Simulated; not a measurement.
The numbers below are computed, except where a source is named.
Question: Rn, configuration [Rn] (the NIST ground configuration). Level of theory: scalar-relativistic Kohn-Sham, SCAN, spin-unpolarised, spherical densities, finite nucleus; meta-GGA in the generalised Kohn-Sham scheme; Fermi nuclear charge, rms radius 5.6915 fm (a radial shooting solver on a logarithmic mesh with Libxc functionals). Some entries of the table are withheld. Estimate them.

| orbital | occ. | eigenvalue (eV) | <r> (bohr) |
|---|---|---|---|
| 1s | 2 | -98664.65 | 0.01504 |
| 2s | 2 | -17999.75 | 0.06323 |
| 2p | 6 | -15263.64 | 0.05799 |
| 3s | 2 | (1) | 0.1630 |
| 3p | 6 | -3651.506 | 0.1659 |
| 3d | 10 | -2903.568 | 0.1507 |
| 4s | 2 | -1063.271 | 0.3565 |
| 4p | 6 | -807.6239 | 0.3812 |
| 4d | 10 | -525.2618 | 0.3986 |
| 4f | 14 | -218.7239 | 0.4072 |
| 5s | 2 | (2) | 0.7705 |
| 5p | 6 | -130.3629 | 0.8708 |
| 5d | 10 | -47.1023 | 1.077 |
| 6s | 2 | -22.4632 | 1.881 |
| 6p | 6 | -8.0545 | 2.462 |

Answer: 
(1) 3s eigenvalue (eV): -4429.016
(2) 5s eigenvalue (eV): -204.7898

Time and hardware: the calculation behind this took 0.15 s of wall time on one thread (processor not recorded).
